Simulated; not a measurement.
A set of 12 reactions (group exchange), with CCSD(T)/CBS values in kJ/mol:

```json
{"reaction": "`CC[Si](O)(O)OC` + `[F][GaH][SH]` → `C[CH2][Ga]([F])[SH]` + `CO[SiH](O)O`", "ΔE": "5.9"}
{"reaction": "`[SiH3][AlH][SH]` + `O[SiH]([SiH3])S` → `O[Si]([SiH3])([SiH3])S` + `[AlH2][SH]`", "ΔE": "4.0"}
{"reaction": "`O[CH2][ZnH]` + `FC[SiH3]` → `FC[SiH2][ZnH]` + CH₃OH", "ΔE": "-65.0"}
{"reaction": "`C[SiH](F)[O][AlH2]` + `CCF` → `F[CH2][AlH2]` + `CO[SiH](C)F`", "ΔE": "263.4"}
{"reaction": "`C[O][Sn][CH3]` + `C1OC[SiH2]1` → `CC1OC[SiH2]1` + `[CH3][Sn][OH]`", "ΔE": "-71.6"}
{"reaction": "`[CH3][In]([SiH3])[Cl]` + `N#CC1CC1` → `[CH3][In]([Cl])[C]#N` + `[SiH3]C1CC1`", "ΔE": "-7.0"}
{"reaction": "`C[SiH2]C(F)BF` + `OCO` → `OCBF` + `C[SiH2]C(O)F`", "ΔE": "15.6"}
{"reaction": "`C[S][GaH][Cl]` + `C=CBCl` → `C=CB(C)Cl` + `[SH][GaH][Cl]`", "ΔE": "-60.7"}
{"reaction": "`CSC(C)F` + `[SiH3]NCS` → `CC(S)N[SiH3]` + `CSCF`", "ΔE": "-3.1"}
{"reaction": "`C[CH2][Al]([CH3])[F]` + `N#CC(O)S` → `[CH3][Al]([F])[C]#N` + `CCC(O)S`", "ΔE": "-89.1"}
{"reaction": "`CB(N)[SiH3]` + `N[BH][SbH2]` → `N[B]([SiH3])[SbH2]` + `CBN`", "ΔE": "-7.3"}
{"reaction": "`C=C/C(F)=C\\F` + `C=S` → `C=CC=S` + `F/C=C/F`", "ΔE": "-7.1"}
```

Computed with an electronic-structure code on PBE0-D4/def2-TZVP structures; ΔE is electronic, products minus reactants. CCSD(T)/CBS is the MP2 limit (def2-TZVPP, def2-QZVPP) plus CCSD(T) − MP2 in def2-TZVPP, frozen cores. This one scheme is used for every species. Double bonds are as drawn, so ΔE can hold a change between cis and trans. Functionals use def2-TZVPP. B3LYP here is the variant with VWN-RPA as its local correlation; programs differ in this. def2 core potentials past Kr. For Ga, In, Sb, Sn outer-core shells are correlated without core-valence functions, which leaves a few kJ/mol of doubt a bond. Scalar relativity is left out up to krypton. Each species was taken in one conformer, which may not be the lowest.

(1) Give the mean, mean absolute and largest difference (level minus CCSD(T)/CBS, kJ/mol) for: r2SCAN-D4, PBE0-D4, ωB97X-V, B2PLYP, PBE, r2SCAN, B3LYP, HF/def2-TZVPP, MP2/def2-TZVPP, CCSD/def2-TZVPP, CCSD(T)/def2-TZVPP, HF/def2-QZVPP, MP2/def2-QZVPP, SCS-MP2/def2-QZVPP. (Estimate.)

The largest T1 diagnostic in the set is 0.017, for `C[O][Sn][CH3]` (customary mark 0.02).

CCSD(T)/CBS is a level of theory with its own doubt, and the functionals carry their triple-zeta basis error, so these figures describe this set and don't rank the functionals.

Answers

(1) The calculation gave: 
```json
{"level": "r2SCAN-D4", "mean": "2.8", "mean absolute": "4.5", "largest": "17.2"}
{"level": "PBE0-D4", "mean": "2.2", "mean absolute": "6.2", "largest": "21.1"}
{"level": "ωB97X-V", "mean": "1.7", "mean absolute": "3.7", "largest": "10.1"}
{"level": "B2PLYP", "mean": "2.1", "mean absolute": "2.8", "largest": "7.5"}
{"level": "PBE", "mean": "3.3", "mean absolute": "8.1", "largest": "28.1"}
{"level": "r2SCAN", "mean": "2.9", "mean absolute": "4.4", "largest": "17.5"}
{"level": "B3LYP", "mean": "3.3", "mean absolute": "5.7", "largest": "16.6"}
{"level": "HF/def2-TZVPP", "mean": "1.7", "mean absolute": "5.3", "largest": "11.1"}
{"level": "MP2/def2-TZVPP", "mean": "0.2", "mean absolute": "2.9", "largest": "8.5"}
{"level": "CCSD/def2-TZVPP", "mean": "1.1", "mean absolute": "2.2", "largest": "4.2"}
{"level": "CCSD(T)/def2-TZVPP", "mean": "0.9", "mean absolute": "1.7", "largest": "3.9"}
{"level": "HF/def2-QZVPP", "mean": "1.7", "mean absolute": "5.4", "largest": "11.5"}
{"level": "MP2/def2-QZVPP", "mean": "-0.3", "mean absolute": "2.8", "largest": "9.0"}
{"level": "SCS-MP2/def2-QZVPP", "mean": "0.2", "mean absolute": "2.1", "largest": "-6.0"}
```

Wall-clock times of runs on species here (4 to 17 atoms): PBE0-D4/def2-TZVPP single point (48 runs), 0.6 to 7 s each on 2 to 4 threads, plus one NVIDIA H100 GPU for 2 of the runs; r2SCAN-D4/def2-TZVPP single point (48 runs), 0.95 to 12 s each on 2 to 4 threads, plus one NVIDIA H100 GPU for 2 of the runs; CCSD(T)/def2-QZVPP single point (11 runs), 3.1 to 87 s each on 2 threads, plus one NVIDIA H100 GPU for 8 of the runs; MP2/def2-QZVPP single point (35 runs), 3.7 to 45 s each on 2 to 4 threads, plus one NVIDIA H100 GPU for 2 of the runs; CCSD(T)/def2-TZVPP single point (46 runs), 1.6 s to 12 min each on 2 to 4 threads, plus one NVIDIA H100 GPU for 7 of the runs; PBE0-D4/def2-TZVP vibrational analysis (36 runs), 12 s to 5.1 min each on 2 to 4 threads, plus one NVIDIA H100 GPU for 2 of the runs. They ran on various AMD EPYC, Arm Neoverse and Intel Xeon processors (where recorded). Some hosts and some GPUs were shared, and the program was a development build.
